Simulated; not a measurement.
All-electron atom: Pa4+ in [Xe] 4f14 5d10 5f(up 1, down 1) 6p6 6s(up 1, down 0) (spins set by hand, not the high-spin state).

Calculated with a radial shooting solver on a logarithmic mesh with Libxc functionals: scalar-relativistic Kohn-Sham, LDA (Slater exchange, Perdew-Wang correlation), spin-polarised, spherical densities, point nucleus.

Energy parts (hartree):
total: -27188.1593
kinetic: 31862.3737
electron-nucleus: -68626.8891
Hartree: 10024.3071
exchange-correlation: -447.9509

Orbitals (lengths in bohr, moments of r in powers of bohr; <r^-3> diverges for s and p1/2; r(90%) holds 90 % of the orbital's charge):
orbital  occ.  eigenvalue (hartree)  r(90%)      <r^2>   <1/r>  <r^-3>
1s up       1             -4152.984  0.0257  0.0002697   120.6       -
1s down     1             -4152.981  0.0257  0.0002697   120.6       -
2s up       1             -774.4192  0.0909   0.004037   28.39       -
2s down     1             -774.4175  0.0909   0.004037   28.39       -
2p up       3             -645.8496  0.0886   0.003593   23.81   45350
2p down     3             -645.8481  0.0886   0.003593   23.81   45350
3s up       1             -195.7838   0.221    0.02587   10.47       -
3s down     1             -195.7821   0.221    0.02587   10.47       -
3p up       3             -160.0155   0.231    0.02765   9.178   10950
3p down     3             -160.0138   0.231    0.02765   9.178   10950
3d up       5             -128.5140   0.217    0.02300   8.529    1229
3d down     5             -128.5124   0.217    0.02300   8.529    1229
4s up       1             -50.50877   0.466     0.1199   4.564       -
4s down     1             -50.50630   0.466     0.1199   4.564       -
4p up       3             -38.82353   0.507     0.1398   4.021    2863
4p down     3             -38.82081   0.507     0.1397   4.021    2863
4d up       5             -26.91183   0.539     0.1528   3.633   291.9
4d down     5             -26.90888   0.539     0.1528   3.633   292.0
4f up       7             -14.21085   0.562     0.1539   3.287   64.77
4f down     7             -14.20786   0.562     0.1539   3.287   64.77
5s up       1             -12.20341   0.962     0.5187   2.051       -
5s down     1             -12.19756   0.962     0.5184   2.051       -
5p up       3              -8.60494    1.09     0.6611   1.769   670.5
5p down     3              -8.59743    1.09     0.6602   1.770   671.2
5d up       5              -4.78880    1.32     0.9299   1.461   55.12
5d down     5              -4.77651    1.32     0.9270   1.463   55.31
5f up       1              -1.40239    2.19      2.312  0.9343   5.514
5f down     1              -1.38161    2.20      2.325  0.9346   5.536
6s up       1              -3.00944    2.09      2.430  0.8912       -
6s down     0              -2.98246    2.09      2.438  0.8903       -
6p up       3              -2.09970    2.51      3.481  0.7315   121.7
6p down     3              -2.07704    2.52      3.510  0.7280   120.2

The highest occupied level is 5f down at -37.595 eV. The configuration is held as typed, so some empty levels lie below it. The density falls to 0.001 e/bohr^3 at r = 3.49 bohr.

Cost: the calculation behind this took 0.44 s of wall time on one thread (processor not recorded).
